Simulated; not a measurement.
Values are calculated unless marked as measured or tabulated.
Dipole-allowed excitations along the series with 80 electrons in [Hg]. Code: a radial shooting solver on a logarithmic mesh with Libxc functionals. Model: scalar-relativistic Kohn-Sham, exchange-only LDA, spin-unpolarised, spherical densities, finite nucleus; Fermi nuclear charge, rms radius of each element as measured or else 0.836 A^(1/3) + 0.57 fm. Time-dependent linear response with the Hartree and adiabatic exchange-only LDA kernel, continuum included through the Sternheimer equations, no spin-orbit coupling, so fine structure and intercombination lines are absent. Lines are the poles of the dipole polarisability below minus the highest occupied eigenvalue, found on a grid refined at the orbital gaps; the lowest seven at most are given, and weak or close lines can be missed. The first line takes the name of the lowest orbital gap if no other gap lies below it; otherwise a line is named after a gap within 0.6 % of it, if that gap stands alone.

| species | -e(HOMO) (eV) | lowest orbital gap (eV) | first line (eV) | f | strongest line (eV) | its f | static alpha (bohr^3) |
|---|---|---|---|---|---|---|---|
| Ra8+ | 119.96 | 6s-6p 23.461 | 26.328 (6s-6p) | 1.77 | 94.442 (unassigned) | 9.91 | 3.142 |
| Ac9+ | 139.52 | 6s-6p 25.904 | 28.946 (6s-6p) | 1.80 | 103.81 (unassigned) | 9.22 | 2.656 |
| Th10+ | 160.14 | 6s-6p 28.433 | 31.641 (6s-6p) | 1.83 | 110.41 (unassigned) | 6.53 | 2.270 |

Cost: 3 timed runs behind this needed 11 to 16 s of wall time each, on one thread (processor not recorded).
